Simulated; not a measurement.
## Worked example: C4H9Cl + SnH3(NH2) → C4H11N + SnH3Cl

Gas-phase species: C4H9Cl (1-chlorobutane) `CCCCCl`, singlet; SnH3(NH2), singlet; C4H11N (butylamine) `CCCCN`, singlet; SnH3Cl `[Cl][SnH3]`, singlet. The partners trade Cl for NH2: C–Cl and Sn–NH2 bonds give way to C–NH2 and Sn–Cl.

Shapes, held fixed at every level: PBE0-D4/def2-TZVP. Flexible molecules stand in one conformer, not always the lowest. Programs: an electronic-structure code. Electronic energies: no zero-point or thermal term.

At CCSD(T)/def2-TZVPP; 1 Eh = 2625.50 kJ/mol:

| species | energy (Eh) |
| --- | --- |
| C4H9Cl | -617.284943 |
| SnH3(NH2) | -271.311971 |
| C4H11N | -213.422660 |
| SnH3Cl | -675.203811 |

**Question.** Work out ΔE of the reaction at this level.

**Answer.** 
1. Products less reactants: (-213.422660) + (-675.203811) − [(-617.284943) + (-271.311971)] = -0.029557 Eh = -77.6 kJ/mol.

Other levels give -95.5 (HF/def2-TZVPP) to -76.1 kJ/mol (MP2/def2-TZVPP). No measured value is set beside it here. For atoms past krypton def2 sets carry core potentials with scalar relativity. Outer-core shells of Sn are correlated, in sets that cover them unevenly.

Time and hardware: 19 timed runs behind this (inputs of 5 to 16 atoms) took 1.1 s to 2.9 min of wall time each (median 4.4 s), on 2 to 4 threads of Intel Xeon 6975P-C (where recorded). Some hosts were shared, and the program was a development build.
